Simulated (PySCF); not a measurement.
Isomers of C4H14SSi2, mass 150.035 u with the commonest isotopes. Method: PBE0/pcSseg-1 in PySCF (dipole) on a GFN2-xTB geometry, gas phase. One conformer each, none proved a minimum here; rigid rotors.

Question: Order these by rotational constant A, largest first.
A. `[CH3:1][C:2]([CH3:3])([CH3:4])[SiH2:5][S:6][SiH3:7]` with C2–Si5–S6–Si7 180°
B. `[CH3:1][CH2:2][S:3][CH2:4][SiH2:5][CH2:6][SiH3:7]` with C1–C2–S3–C4 -102°, C2–S3–C4–Si5 65°, S3–C4–Si5–C6 165°, C4–Si5–C6–Si7 56°
C. `[SiH3:1][CH2:2][CH2:3][CH2:4][CH2:5][S:6][SiH3:7]` with Si1–C2–C3–C4 -59°, C2–C3–C4–C5 -61°, C3–C4–C5–S6 -55°, C4–C5–S6–Si7 -63°

Answer: C (3651 MHz), A (3224 MHz), B (2760 MHz).

Question: Order these by rotational constant B, smallest first.
A. `[CH3:1][C:2]([CH3:3])([CH3:4])[SiH2:5][S:6][SiH3:7]` with C2–Si5–S6–Si7 180°
B. `[SiH3:1][CH2:2][CH2:3][CH2:4][CH2:5][S:6][SiH3:7]` with Si1–C2–C3–C4 -59°, C2–C3–C4–C5 -61°, C3–C4–C5–S6 -55°, C4–C5–S6–Si7 -63°
C. `[CH3:1][CH2:2][S:3][CH2:4][SiH2:5][CH2:6][SiH3:7]` with C1–C2–S3–C4 -102°, C2–S3–C4–Si5 65°, S3–C4–Si5–C6 165°, C4–Si5–C6–Si7 56°

Answer: B (555.1 MHz), C (574.0 MHz), A (679.2 MHz).

Question: Order these by out-of-plane moment Σ m c² = (Ia + Ib − Ic)/2, largest first.
A. `[CH3:1][CH2:2][S:3][CH2:4][SiH2:5][CH2:6][SiH3:7]` with C1–C2–S3–C4 -102°, C2–S3–C4–Si5 65°, S3–C4–Si5–C6 165°, C4–Si5–C6–Si7 56°
B. `[SiH3:1][CH2:2][CH2:3][CH2:4][CH2:5][S:6][SiH3:7]` with Si1–C2–C3–C4 -59°, C2–C3–C4–C5 -61°, C3–C4–C5–S6 -55°, C4–C5–S6–Si7 -63°
C. `[CH3:1][C:2]([CH3:3])([CH3:4])[SiH2:5][S:6][SiH3:7]` with C2–Si5–S6–Si7 180°

Answer: A (67.05 u·Å²), C (60.22 u·Å²), B (58.74 u·Å²).

```tsv
SMILES	point group	Ia (u·Å²)	Ib (u·Å²)	Ic (u·Å²)	κ	μa (D)	μb (D)	μc (D)
[SiH3]CCCCS[SiH3]	C1	138.40	910.48	931.41	-0.99	0.14	1.30	0.59
CCSC[SiH2]C[SiH3]	C1	183.09	880.41	929.39	-0.97	0.95	0.90	0.59
CC(C)(C)[SiH2]S[SiH3]	Cs	156.76	744.04	780.37	-0.98	0.47	1.17	0.00
```

Timing: 3 timed runs behind this (PBE0/pcSseg-1 NMR shielding; inputs of 21 atoms) took 59 to 70 s of wall time each, on one thread of Arm Neoverse N1 or Intel Xeon at 2.7 GHz. The hosts were shared, so the times are rough.
